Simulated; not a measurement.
Reaction (formal exchange of groups at a C–In bond): `C[CH2][In]([OH])[OH]` + SiH₄ → `CC[SiH3]` + `[OH][InH][OH]`

Isolated molecules relaxed with PBE0-D4/def2-TZVP; ΔE leaves out vibrations. CCSD(T)/CBS adds triple-zeta CCSD(T) − MP2 to the extrapolated MP2 energy (def2 sets, frozen cores). This one scheme is used for every species. Functionals use def2-TZVPP. Elements past krypton have def2 core potentials. For In outer-core shells are correlated without core-valence functions, which leaves a few kJ/mol of doubt a bond. Each species was taken in one conformer, which may not be the lowest.

`C[CH2][In]([OH])[OH]`:

Cartesian coordinates in Å:
```
C -0.487 1.893 -0.192
C 0.181 0.922 0.775
In 0.253 -1.090 0.052
O -1.201 -2.426 0.329
O 1.765 -1.844 -1.006
H -0.499 2.905 0.225
H -1.524 1.618 -0.399
H 0.037 1.946 -1.149
H -0.347 0.892 1.729
H 1.212 1.217 0.979
H -1.023 -3.278 -0.075
H 1.634 -2.757 -1.269
```

SiH₄:

Z-matrix (Å, degrees):
```
Si
H 1 1.485
H 1 1.485 2 109.5
H 1 1.485 2 109.5 3 -120.0
H 1 1.485 2 109.5 3 120.0
```

`CC[SiH3]`:

```xyz
11

C    -1.304   -0.508   -0.248
C    -0.243    0.105    0.662
Si    1.394    0.411   -0.202
H    -2.244   -0.673    0.285
H    -0.978   -1.472   -0.646
H    -1.519    0.140   -1.101
H    -0.057   -0.544    1.525
H    -0.595    1.058    1.073
H     1.208    1.341   -1.351
H     1.949   -0.867   -0.728
H     2.388    1.008    0.731
```

`[OH][InH][OH]`:

Cartesian coordinates in Å:
```
O -1.499 0.024 0.329
In 0.351 -0.454 -0.210
O 1.446 1.169 0.034
H -2.134 -0.691 0.254
H 0.923 -1.944 -0.773
H 0.914 1.897 0.366
```

| level | ΔE (kJ/mol) | difference from CCSD(T)/CBS |
| --- | --- | --- |
| revPBE-D4 | -17.3 | -7.0 |
| BLYP-D4 | -11.3 | -1.0 |
| CAM-B3LYP-D4 | -18.7 | -8.4 |
| ωB97M-V | -20.0 | -9.7 |
| B2PLYP | -12.4 | -2.1 |
| r2SCAN0 | -21.3 | -11.0 |
| LC-ωPBE | -22.7 | -12.4 |
| MP2/def2-SVP | -13.7 | -3.4 |
| SCS-MP2/def2-TZVPP | -8.9 | 1.4 |
| SCS-MP2/def2-QZVPP | -8.6 | 1.7 |
| CCSD(T)/CBS | -10.3 | 0 |

Largest T1 diagnostic among the species: 0.017.

In def2-TZVPP, CCSD(T) changes the Hartree–Fock value by +10.3 kJ/mol (the triples alone add +1.7 kJ/mol) and MP2 changes it by +14.0 kJ/mol. Leaving LDA and LC-ωPBE aside and taking each functional with its dispersion term where it has one, the values, not all of them listed here, spread over 17.3 kJ/mol, from B97M-V to BLYP-D4. LDA lies −8.0 kJ/mol from PBE without D4. At CCSD(T), def2-SVP lies −3.2 kJ/mol from the extrapolated value and def2-TZVPP −1.3 kJ/mol.

CCSD(T)/CBS has its own doubt, a few kJ/mol and more with outer-core shells, so smaller differences from it don't rank the levels.

Wall-clock times of runs on species here (5 to 12 atoms): revPBE-D4/def2-TZVPP single point (4 runs), 1 to 3.3 s each; PBE-D4/def2-TZVPP single point (4 runs), 0.6 to 3.2 s each; CCSD(T)/def2-SVP single point (4 runs), 0.15 to 14 s each; B97M-V/def2-TZVPP single point (4 runs), 2 to 12 s each; PBE0-D4/def2-TZVP relaxation (4 runs), 2 to 33 s each; PBE0-D4/def2-TZVP vibrational analysis (4 runs), 9 s to 3.6 min each. They ran on 2 to 4 threads of Arm Neoverse V1 (where recorded). Some hosts were shared with other jobs. The program was a development build.
